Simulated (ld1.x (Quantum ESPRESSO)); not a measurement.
**Pu: PAW pseudisation with LDA (PZ), scalar-relativistic reference atom.**

ld1.x (Quantum ESPRESSO) 7.5 input, shortened:

```
&input
   title='Pu', zed=94., rel=1, dft='PZ', iswitch=3,
   config='[Rn] 5f5 6d0 7s0 7p0'
 /
 &inputp
   pseudotype=3, lpaw=.true., tm=.true., lloc=-1, rcloc=1.45,
   nlcc=.true., new_core_ps=.true., rcore=1.10,
   which_augfun='BESSEL', rmatch_augfun=1.60
 /
8
7S  1  0   0.00   0.00  2.25  2.45  0.0
7S  1  0   0.00  -0.45  2.25  2.45  0.0
6P  2  1   6.00   0.00  2.15  2.50  0.0
7P  3  1   0.00   0.00  2.15  2.50  0.0
6D  3  2   0.00   0.00  3.05  3.80  0.0
6D  3  2   0.00   0.10  3.05  3.80  0.0
5F  4  3   5.00   0.00  1.55  1.75  0.0
5F  4  3   0.00  -1.50  1.55  1.75  0.0
 &test
   configts(1)='5f5 6p6 6d0 7s0 7p0'
 /
```

Poles of the logarithmic derivatives, all-electron (AE) and pseudo (PS). Narrow ghost or core levels that the grid stepped over were put in at their known energies. s: poles at -5.6, -1.2, 2.5 (AE) and -1.2 (PS) Ry. p: poles at -3.5, -0.3, 3.8 (AE) and -3.5, -1.4, -0.2, 4.7 (PS) Ry. d: poles at -1.6, 1.3 (AE) and -1.6, 0.9, 2.1 (PS) Ry. f: poles at -2.1, 0.3, 3.6 (AE) and -2.1, 0.3, 3.6 (PS) Ry. Test radius 4.11 bohr.

* Configuration tests: test run stopped at test 1 of 9 (negative rho)
* Lowest eigenvalue of the overlap operator: -0.07 (s channel); it is negative, so in a basis up to 400 Ry S is not positive definite and the file is unfit for use

The ghost test of this file was not conclusive. Its overlap operator is not positive definite in a basis up to 400 Ry (lowest eigenvalue s -0.07, p -0.01), so the file is unfit for use: the generalised eigenproblem breaks down once the basis is large enough, and its test numbers describe a broken file.

Time and hardware: the calculation behind this took 1.6 s of wall time on one thread (processor not recorded).
